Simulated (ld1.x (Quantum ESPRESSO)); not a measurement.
## Logarithmic derivatives: hafnium (Hf), PAW

hafnium (Hf), PAW, made with ld1.x (Quantum ESPRESSO) 7.5 (LDA (PZ), scalar-relativistic). Core [Kr] 4d10 4f14, reference 5s2 5p6 5d2 6s0.5 6p0 (charge +1.5). Waves: 5s (bound): rcut 1.60, rcutus 1.90 bohr; 6s (bound): rcut 1.60, rcutus 1.90 bohr; 5p (bound): rcut 2.45, rcutus 2.80 bohr; 6p (bound, empty): rcut 2.45, rcutus 2.80 bohr; 5d (bound): rcut 1.65, rcutus 2.25 bohr; 5d channel at -0.05 Ry: rcut 1.65, rcutus 2.25 bohr. Local part: all-electron potential smoothed inside 2.15 bohr (lloc = -1). Core correction: Bessel-smoothed model core, default radius (core density twice the valence density). Augmentation charge: BG, radius 1.45 bohr.

The phase is arctan(r·u′/u) with u = r·R(r), unwrapped; energies in Ry, scanned from -8 to 5 Ry. A pole is an energy at which the radial function vanishes at the test radius. The pseudo phase is shifted by a multiple of π to meet the all-electron one at the reference energy, and phase errors are pseudo minus all-electron; the curves can meet again beyond the range given. Levels narrower than the energy grid can be missing from the lists of poles.

| channel | radius (bohr) | reference energy (Ry) | poles, all-electron | poles, pseudo | unbroken range about the reference energy with phases within 0.05 rad | phase error 1 Ry above the reference energy (rad) |
| --- | --- | --- | --- | --- | --- | --- |
| p | 3.06 | -0.68 | -3.39, 1.74 | -3.39, 1.35 | below 1.4 | -0.022 |
| d | 3.06 | -0.97 | -0.56, 4.04 | -0.56, 4.35 | the whole range | +0.000 |

The ghost test of this file was not conclusive. Its overlap operator is not positive definite in a basis up to 400 Ry (lowest eigenvalue s -0.08), so the file is unfit for use: the generalised eigenproblem breaks down once the basis is large enough, and its test numbers describe a broken file.

Phases in the p channel:

```tsv
E (Ry)	all-electron	pseudo
-8.00	1.444	1.444
-7.52	1.439	1.438
-7.04	1.433	1.433
-6.56	1.427	1.426
-6.08	1.419	1.419
-5.60	1.410	1.410
-5.12	1.399	1.399
-4.64	1.385	1.384
-4.16	1.362	1.361
-3.68	1.290	1.288
-3.20	-1.729	-1.730
-2.72	-1.797	-1.799
-2.24	-1.848	-1.850
-1.76	-1.919	-1.921
-1.28	-2.052	-2.054
-0.80	-2.400	-2.400
-0.32	-3.494	-3.503
0.16	-4.285	-4.306
0.64	-4.525	-4.551
1.12	-4.632	-4.670
1.60	-4.697	-4.756
2.08	-4.746	-4.854
2.56	-4.790	-5.049
3.04	-4.838	-6.122
3.52	-4.901	-7.452
4.00	-5.006	-7.667
4.48	-5.253	-7.747
4.96	-6.196	-7.792
```

Cost: the calculation behind this took 2.1 s on one thread (processor not recorded).
